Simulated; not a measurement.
Consider the redistribution: `C[Si](O)(S)BF` + `C#[C][AlH2]` → `C#CBF` + `C[Si](O)([AlH2])S`.

Gas-phase electronic energies from the program, PBE0-D4/def2-TZVP geometries. CCSD(T)/CBS adds triple-zeta CCSD(T) − MP2 to the extrapolated MP2 energy (def2 sets, frozen cores). Functionals use def2-TZVPP. Each species was taken in one conformer, which may not be the lowest. Close contacts that the SMILES don't draw, and that count in the energies: S···Al 2.50 Å in `C[Si](O)([AlH2])S`.

`C[Si](O)(S)BF`:

Z-matrix (Å, degrees):
```
C
Si 1 1.863
H 1 1.093 2 111.2
H 1 1.093 2 110.3 3 -120.0
H 1 1.093 2 110.8 3 120.2
O 2 1.647 1 112.9 3 63.4
S 2 2.156 1 104.1 3 -58.2
B 2 2.026 1 114.6 3 -171.4
H 6 0.959 2 117.6 1 -64.1
H 7 1.344 2 94.5 1 -178.7
F 8 1.322 2 120.4 1 -159.4
H 8 1.204 2 123.2 1 25.6
```

`C#[C][AlH2]`:

Cartesian coordinates in Å:
```
C -1.186 -0.703 1.212
C -0.404 -0.239 0.412
Al 0.827 0.491 -0.846
H -1.875 -1.112 1.917
H 1.684 -0.497 -1.732
H 0.954 2.061 -0.964
```

`C#CBF`:

Cartesian coordinates in Å:
```
C 1.249 -0.474 -0.883
C 0.300 -0.132 -0.221
B -0.860 0.363 0.626
F -1.918 -0.409 0.797
H 2.083 -0.784 -1.470
H -0.854 1.436 1.151
```

`C[Si](O)([AlH2])S`:

```xyz
12

C    -0.054   -1.319   -1.473
Si   -0.300   -0.385    0.115
O    -1.907   -0.511    0.477
Al    1.349    0.789    1.399
S     0.146    1.821   -0.527
H    -0.097   -2.394   -1.282
H    -0.834   -1.061   -2.194
H     0.921   -1.088   -1.907
H    -2.151   -0.308    1.382
H     0.839    1.531    2.708
H     2.871    0.595    1.001
H    -0.783    2.330    0.301
```

(1) Is it downhill or uphill in electronic energy at CCSD(T)/CBS, and by how much? (Best estimate.)

(2) What do these levels give: B2PLYP, r2SCAN, PBE0, HF/def2-TZVPP, MP2/def2-TZVPP, CCSD/def2-TZVPP, CCSD(T)/def2-TZVPP, MP2/def2-QZVPP, SCS-MP2/def2-QZVPP, HF/CBS(def2), MP2/CBS(def2), CCSD/CBS(def2)? (Estimate.)

Largest T1 diagnostic among the species: 0.015.

## Answers

(1) The calculation gave: Downhill: ΔE = -18.8 kJ/mol.

(2) The calculation gave: B2PLYP -18.6, r2SCAN -33.1, PBE0 -34.2, HF/def2-TZVPP 6.3, MP2/def2-TZVPP -18.9, CCSD/def2-TZVPP -13.9, CCSD(T)/def2-TZVPP -18.9, MP2/def2-QZVPP -18.7, SCS-MP2/def2-QZVPP -12.9, HF/CBS(def2) 6.6, MP2/CBS(def2) -18.8, CCSD/CBS(def2) -13.7 kJ/mol.

In def2-TZVPP, CCSD(T) changes the Hartree–Fock value by −25.2 kJ/mol (the triples alone add −5.0 kJ/mol) and MP2 changes it by −25.2 kJ/mol. From PBE to PBE0 (25 % exact exchange), in def2-TZVPP and without D4, ΔE moves by +6.8 kJ/mol.

Wall times of runs on species here (6 to 12 atoms): PBE0-D4/def2-TZVPP single point (4 runs), 1.2 to 4.8 s each on 2 to 4 threads, plus one NVIDIA H100 GPU for one of the runs; MP2/def2-QZVPP single point (4 runs), 3.4 to 49 s each on 2 to 4 threads, plus one NVIDIA H100 GPU for one of the runs; CCSD(T)/def2-TZVPP single point (4 runs), 4.1 s to 3.9 min each on 2 to 4 threads, plus one NVIDIA H100 GPU for one of the runs; PBE0-D4/def2-TZVP relaxation (4 runs), 7.5 to 53 s each on 2 to 4 threads, plus one NVIDIA H100 GPU for one of the runs; PBE0-D4/def2-TZVP vibrational analysis (3 runs), 36 s to 3.7 min each on 2 to 4 threads. The processor was AMD EPYC 7R13 (where recorded). Some hosts and some GPUs were shared, and the program was a development build.
